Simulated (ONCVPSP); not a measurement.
PBE ONCV dataset for antimony, scalar-relativistic all-electron reference.

The input file (ONCVPSP 4.0.1):

```
# ATOM AND REFERENCE CONFIGURATION
# atsym  z   nc   nv     iexc    psfile
  Sb 51.00    8    2        4      upf
#
#   n    l    f
    1    0    2.00
    2    0    2.00
    2    1    6.00
    3    0    2.00
    3    1    6.00
    3    2   10.00
    4    0    2.00
    4    1    6.00
    4    2   10.00
    5    0    2.00
#
# PSEUDOPOTENTIAL AND OPTIMIZATION
# lmax
    2
#
#   l,   rc,      ep,       ncon, nbas, qcut
    0    1.70    0.00    5    9    4.40
    1    1.30    0.30    3    6    7.50
    2    1.50    0.00    5    9   10.10
#
# LOCAL POTENTIAL
# lloc, lpopt,  rc(5),   dvloc0
    1    5    1.30    0.00
#
# VANDERBILT-KLEINMAN-BYLANDER PROJECTORs
# l, nproj, debl
    0    1    3.10
    1    0    1.00
    2    1    3.40
#
# MODEL CORE CHARGE
# icmod, fcfact, rcfact
    1    0.35    0.00
#
# LOG DERIVATIVE ANALYSIS
# epsh1, epsh2, depsh
   -4.00    5.00    0.02
#
# OUTPUT GRID
# rlmax, drl
    6.00    0.01
#
# TEST CONFIGURATIONS
# ncnf
    4
# nvcnf
#   n    l    f
    3
    4    2   10.00
    5    0    2.00
    5    1    3.00
#
    3
    4    2   10.00
    5    0    2.00
    5    1    2.00
#
    3
    4    2   10.00
    5    0    2.00
    5    1    1.00
#
    3
    4    2   10.00
    5    0    1.00
    5    1    3.00
#
```

Command:

```bash
oncvpsp.x < Sb.dat > Sb.out
```

Output (shortened: citation, most of the input echo, consistency checks and plot data are left out):

```
[... start of the log left out ...]
Reference configufation results
  iterations    21
  all-electron total energy (Ha)   -6.47966114D+03

Begin loop to  construct optimized pseudo wave functions
and semi-local pseudopoentials for all angular momenta

Calculating optimized projector #   1

 for l=   0

    Fraction of norm inside rc  0.320913
    Optimizing pswf for qcut=   4.40 a_B^-1,  ecut=   9.68 Ha
    Residual kinetic energy error=  5.09D-03 Ha

    Energy error per electron        Cutoff
         Ha          eV             Ha
         0.01000     0.27211        5.41
         0.00100     0.02721       62.98
         0.00010     0.00272       78.56
         0.00001     0.00027       87.61

   Wellstate for l =  1  n =  7
     eigenvalue =   0.3000
     asymptotic potential =   0.8000
     half-point radius =  5.0478

Calculating optimized projector #   1

 for l=   1

    Fraction of norm inside rc  0.020765
    Optimizing pswf for qcut=   7.50 a_B^-1,  ecut=  28.09 Ha
    Residual kinetic energy error=  1.31D-04 Ha
 ERROR pspot:  first pseudo wave function has node,          program will stop
 ERROR pspot: try changing psp parameters for this l
```

The run stopped because the optimised pseudo-wave of the first projector has a node, so the radial equation cannot be inverted for a potential.

The run took about 0.54 s on one core of a shared server CPU.
